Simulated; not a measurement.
Program: an electronic-structure code. Geometries: PBE0-D4/def2-TZVP. ΔE: electronic, gas phase. CCSD(T)/CBS adds triple-zeta CCSD(T) − MP2 to the extrapolated MP2 energy (def2 sets, frozen cores). This one scheme is used for every species. One conformer a species, not always the lowest.

Reaction (substitution at a C–Al bond): `[NH2][Al]([OH])[CH2][SiH3]` + `[CH3][AlH][OH]` → `[CH3][AlH][O]C[SiH3]` + `[NH2][AlH][OH]`

```
                     species  MP2/def2-QZVPP energy (Eh)
`[NH2][Al]([OH])[CH2][SiH3]`                  -703.82781
            `[CH3][AlH][OH]`                  -358.23561
      `[CH3][AlH][O]C[SiH3]`                  -687.68678
            `[NH2][AlH][OH]`                  -374.32319
```

(1) Work out ΔE.

Largest T1 diagnostic among the species: 0.012.

Results:

(1) ΔE = (-687.68678) + (-374.32319) − (-703.82781) − (-358.23561) = 0.05345 Eh = +33.5 kcal/mol. CCSD(T)/CBS gives +31.8 kcal/mol.

From PBE to PBE0 (25 % exact exchange), in def2-TZVPP and without D4, ΔE moves by +1.0 kcal/mol. In def2-TZVPP, CCSD(T) changes the Hartree–Fock value by +3.9 kcal/mol (the triples alone add +0.3 kcal/mol) and MP2 changes it by +6.0 kcal/mol.

Wall-clock times of runs on species here (7 to 14 atoms): PBE0-D4/def2-TZVPP single point (4 runs), 2.1 to 4.5 s each; CCSD(T)/def2-TZVPP single point (4 runs), 16 s to 17 min each. They ran on 2 to 4 threads of Arm Neoverse V1 (where recorded). Some hosts were shared with other jobs. The program was a development build.
